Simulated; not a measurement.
Results of a calculation; reference values are marked as such.
Db, configuration [Rn] 5f14 6d4 7s1 (not the ground configuration).

Code: a radial shooting solver on a logarithmic mesh with Libxc functionals. Model: scalar-relativistic Kohn-Sham, PBEsol, spin-unpolarised, spherical densities, point nucleus.

Energy parts (hartree):
| part | energy |
|---|---|
| total | -39510.4883 |
| kinetic | 50209.2965 |
| electron-nucleus | -103482.1182 |
| Hartree | 14357.7857 |
| exchange-correlation | -595.4523 |

Orbitals (lengths in bohr, moments of r in powers of bohr):
| orbital | occ. | eigenvalue (hartree) | <r^4> |
|---|---|---|---|
| 1s | 2 | -5965.337 | 9.187e-08 |
| 2s | 2 | -1177.312 | 0.00001170 |
| 2p | 6 | -918.5390 | 0.00001276 |
| 3s | 2 | -309.3090 | 0.0004138 |
| 3p | 6 | -239.6430 | 0.0005660 |
| 3d | 10 | -192.2467 | 0.0004480 |
| 4s | 2 | -84.78408 | 0.007878 |
| 4p | 6 | -62.21845 | 0.01206 |
| 4d | 10 | -44.15908 | 0.01471 |
| 4f | 14 | -26.49386 | 0.01414 |
| 5s | 2 | -20.31271 | 0.1215 |
| 5p | 6 | -12.96686 | 0.2153 |
| 5d | 10 | -6.61914 | 0.3974 |
| 5f | 14 | -0.82684 | 1.845 |
| 6s | 2 | -3.06912 | 2.690 |
| 6p | 6 | -1.32597 | 7.778 |
| 6d | 4 | -0.09262 | 166.7 |
| 7s | 1 | -0.22778 | 204.0 |

The highest occupied level is 6d at -2.520 eV. The density falls to 0.001 e/bohr^3 at r = 4.89 bohr.

Run time: the run behind this took 0.29 s of wall time on one thread (processor not recorded).
